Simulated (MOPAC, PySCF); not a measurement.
dipyranylidene `C1=CC(=C2C=COC=C2)C=CO1`, neutral singlet in the gas phase. 

Z-matrix (Å, degrees):
```
C
C 1 1.3794
C 2 1.4598 1 123.96
C 3 1.3465 2 121.86 1 -180.00
O 4 1.3659 3 123.86 2 0.00
C 5 1.3659 4 116.49 3 0.00
C 6 1.3465 5 123.86 4 0.00
H 7 1.0898 6 117.15 5 -180.00
H 3 1.0898 4 117.15 5 180.00
H 6 1.0902 7 124.55 8 0.00
H 4 1.0902 3 124.55 9 0.00
C 1 1.4598 2 123.96 3 0.00
C 12 1.3465 1 121.86 2 -180.00
O 13 1.3659 12 123.86 1 0.00
C 14 1.3659 13 116.49 12 0.00
C 15 1.3465 14 123.86 13 0.00
H 16 1.0898 15 117.15 14 180.00
H 12 1.0898 13 117.15 14 -180.00
H 13 1.0902 12 124.55 18 0.00
H 15 1.0902 16 124.55 17 0.00
```
Charge 0, spin multiplicity 1.

All levels are single points at this geometry (B3LYP-D3(BJ)/def2-SVP); Pople sets use spherical d functions. Orbital energies aren't observables, and empty levels follow the basis.

| level | HOMO (eV) | LUMO (eV) | gap (eV) | dipole (D) | vertical IE, Delta-SCF (eV) |
|---|---|---|---|---|---|
| CAM-B3LYP-D3(BJ)/def2-SVP in PySCF | -5.55 | 0.34 | 5.89 | 0.00 | 6.20 |
| PBE-D3(BJ)/def2-SVP in PySCF | -3.70 | -1.34 | 2.36 | 0.00 | 6.10 |
| PBE0-D3(BJ)/def2-SVP in PySCF | -4.56 | -0.68 | 3.89 | 0.00 | 6.22 |
| B3LYP/3-21G in PySCF | -4.07 | -0.48 | 3.59 | 0.00 | – |
| B3LYP/6-31G* in PySCF | -4.09 | -0.51 | 3.58 | 0.00 | 5.92 |
| M06-2X/6-31G* in PySCF | -5.27 | 0.30 | 5.57 | 0.00 | – |
| PBE/6-31G* in PySCF | -3.44 | -1.07 | 2.37 | 0.00 | 5.86 |
| HF/3-21G in PySCF | -6.11 | 2.82 | 8.93 | 0.00 | – |
| HF/6-31G* in PySCF | -6.10 | 2.95 | 9.05 | 0.00 | – |
| HF/STO-3G in PySCF | -3.71 | 5.62 | 9.33 | 0.00 | – |
| AM1 in MOPAC | -7.24 | -0.25 | 6.99 | 0.00 | – |
| PM6 in MOPAC | -7.30 | -0.26 | 7.04 | 0.00 | – |
| PM7 in MOPAC | -7.37 | -0.40 | 6.97 | 0.00 | – |
